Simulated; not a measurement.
```xyz
15

C     0.901   -1.479    0.530
C     0.650   -0.198   -0.252
C    -0.391   -0.414   -1.331
N     0.254    0.881    0.632
Ga   -1.224    1.913    0.656
F    -1.151    3.018    2.029
H     1.266   -2.275   -0.125
H    -0.021   -1.818    1.010
H     1.649   -1.320    1.312
H     1.592    0.079   -0.752
H    -1.350   -0.710   -0.891
H    -0.549    0.492   -1.922
H    -0.079   -1.208   -2.013
H     0.910    1.041    1.382
H    -2.457    1.999   -0.265
```

Total charge 0; spin multiplicity 1.

(1) List the r2SCAN/def2-TZVPP orbital energies in eV. (Estimate.)

Results:

(1) The program gave: Occupied: -10122.22, -1244.37, -1100.82, -1100.70, -1100.68, -664.46, -385.17, -274.22, -273.04, -272.89, -148.08, -101.04, -100.78, -100.71, -29.06, -23.38, -20.74, -20.53, -20.49, -20.48, -20.40, -19.38, -18.10, -15.07, -12.81, -12.01, -11.62, -10.73, -9.99, -9.67, -9.43, -9.13, -8.97, -8.88, -8.69, -7.92, -5.97. Lowest empty: -0.97, -0.33, 0.69, 1.74, 2.08, 2.47, 2.56, 2.72.
